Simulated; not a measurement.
Zero-point energy: PBE against B3LYP (VWN5) for 12 period-3 main-group species (kcal/mol; each level at its own relaxed geometries; where no basis is named, def2-TZVP; DFT functionals carry a dispersion term only where D3 is named).

| species | quantity | PBE | B3LYP (VWN5) | PBE − B3LYP (VWN5) |
|---|---|---|---|---|
| CH6Cl2Si2 (SMILES C[Si]([SiH3])(Cl)Cl), singlet | harmonic zero-point energy | 39.95 | 41.14 | -1.19 |
| CH4F2Si (SMILES C[SiH](F)F), singlet | harmonic zero-point energy | 31.29 | 32.18 | -0.89 |
| C2H6OSi2 (SMILES C1=C[SiH2][SiH2]O1), singlet | harmonic zero-point energy | 43.37 | 44.84 | -1.47 |
| H6O2Si2, O[SiH2]O[SiH3] (C1), singlet | harmonic zero-point energy | 37.42 | 38.63 | -1.20 |
| C2H4AlN, bonds 2 Al–C, 1 Al–H, 1 Al–N, 1 C–C, 3 C–H, 1 C–N (Cs), singlet | harmonic zero-point energy | 31.71 | 32.79 | -1.08 |
| C2H6AlN, C=C[NH][AlH2] (Cs), singlet | harmonic zero-point energy | 44.26 | 45.57 | -1.31 |
| Al2H4O3 (SMILES [OH][Al]([OH])[O][AlH2]), singlet | harmonic zero-point energy | 27.76 | 28.59 | -0.83 |
| [B2Cl3]+, singlet | harmonic zero-point energy | 6.87 | 7.02 | -0.16 |
| CH8OSi2 (SMILES C[SiH2][SiH2]O), singlet | harmonic zero-point energy | 51.56 | 53.09 | -1.53 |
| CH6AlN (SMILES [CH3][AlH][NH2]), singlet | harmonic zero-point energy | 41.35 | 42.42 | -1.07 |
| Cl2H2O2Si2 (SMILES Cl[Si]1(Cl)O[SiH2]O1), singlet | harmonic zero-point energy | 18.99 | 19.70 | -0.71 |
| C2H10OSi2 (SMILES C[SiH2][Si@@H](C)O), singlet | harmonic zero-point energy | 69.14 | 71.05 | -1.91 |

Over these rows PBE lies above B3LYP (VWN5) in 0 and below it in 12. Mean signed difference -1.11 kcal/mol (median -1.13), mean absolute 1.11 kcal/mol. Range: -1.91 (C2H10OSi2 (SMILES C[SiH2][Si@@H](C)O), singlet) to -0.16 ([B2Cl3]+, singlet); the mean absolute value is 2.9 % of the mean B3LYP (VWN5) value.

B3LYP (VWN5) is itself an approximate functional, so these are differences between two approximations. How the rows were picked: each rests on the lowest structure that B3LYP (VWN5) found for a species, here main-group singlets alone, and only if it has the bonds drawn (isomer and cluster sets apart). 98 such values of this class stand on points that pass the checks (modes over 15 cm⁻¹, clear bonding, no singlet with degenerate open orbitals and, where defined, T1 under 0.022 for singlets or 0.03 for open shells and <S²> within 0.1 of the pure value); species with a large T1 in CCSD(T) are not taken. For 92 of them PBE reaches like points (same bonds, angles within 12°, torsions within 30°, angle sums at three-coordinate atoms within 8°) that pass too; the other 6 are left out, so the spread may be understated. These 12, one a species, are a random draw from those not tabulated elsewhere. Differences are taken before rounding.
